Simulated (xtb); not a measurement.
C9H11, charge +1, singlet, geometry from GFN2-xTB (a state made from the parent by changing its charge). Base run: GFN2-xTB (xtb).

Here is a job for xtb.
```
$ xtb mol.xyz --gfn 2 --chrg 1 --json

# file mol.xyz
20

C      2.73207347    -1.13644600     0.06690017
C      1.35931833    -0.58137755     0.03348589
C      0.17341678    -1.17588690     0.02039803
C     -1.13475097    -0.94398573    -0.01134151
C     -2.28867901    -1.87284303    -0.02201106
C     -1.27590113     0.46853450    -0.03358244
C     -0.19270348     1.33633332    -0.02435437
C     -0.41732952     2.81544485    -0.03940094
C      1.09051377     0.81622313     0.00910543
H      2.89885474    -1.76272288    -0.80911214
H      2.85846467    -1.75818708     0.95271055
H      3.47352687    -0.34365375     0.08147219
H     -3.22724893    -1.32807960    -0.05045356
H     -2.23002680    -2.52601092    -0.89215705
H     -2.26782739    -2.49911551     0.86939195
H     -2.29256184     0.83459859    -0.05752750
H     -0.83623378     3.13379833     0.91413886
H     -1.12590330     3.08571408    -0.81860138
H      0.51003340     3.35414579    -0.20430198
H      1.96317292     1.45353325     0.01924504
```

The base run was repeated with changes; each row names its change, and settings that it needs were set with it.

```json
[
 {"change": "base", "ΔE vs base (kJ/mol)": "0.00", "HOMO-LUMO gap (eV)": "1.71", "G_solv (kcal/mol)": "-", "SCF cycles": "12"},
 {"change": "alpb = thf", "ΔE vs base (kJ/mol)": "-197.2", "HOMO-LUMO gap (eV)": "1.72", "G_solv (kcal/mol)": "-47.38", "SCF cycles": "11"},
 {"change": "alpb = cs2", "ΔE vs base (kJ/mol)": "___", "HOMO-LUMO gap (eV)": "1.71", "G_solv (kcal/mol)": "___", "SCF cycles": "12"},
 {"change": "gbsa = thf", "ΔE vs base (kJ/mol)": "-186.4", "HOMO-LUMO gap (eV)": "1.72", "G_solv (kcal/mol)": "-44.98", "SCF cycles": "12"},
 {"change": "acc = 1000", "ΔE vs base (kJ/mol)": "0.02", "HOMO-LUMO gap (eV)": "1.71", "G_solv (kcal/mol)": "-", "SCF cycles": "6"},
 {"change": "acc = 0.0001", "ΔE vs base (kJ/mol)": "0.00", "HOMO-LUMO gap (eV)": "1.71", "G_solv (kcal/mol)": "-", "SCF cycles": "19"},
 {"change": "etemp = 3000", "ΔE vs base (kJ/mol)": "___", "HOMO-LUMO gap (eV)": "___", "G_solv (kcal/mol)": "-", "SCF cycles": "12"},
 {"change": "alpb = water", "ΔE vs base (kJ/mol)": "-195.9", "HOMO-LUMO gap (eV)": "1.71", "G_solv (kcal/mol)": "-47.05", "SCF cycles": "11"}
]
```

Task: Fill in the missing entries.

Result: 
- alpb = cs2, ΔE vs base (kJ/mol): -140.1
- alpb = cs2, G_solv (kcal/mol): -33.49
- etemp = 3000, ΔE vs base (kJ/mol): -4.66
- etemp = 3000, HOMO-LUMO gap (eV): 1.78

ALPB and GBSA are two models with their own fitted parameters for each solvent, which aren't always the measured dielectric constant.
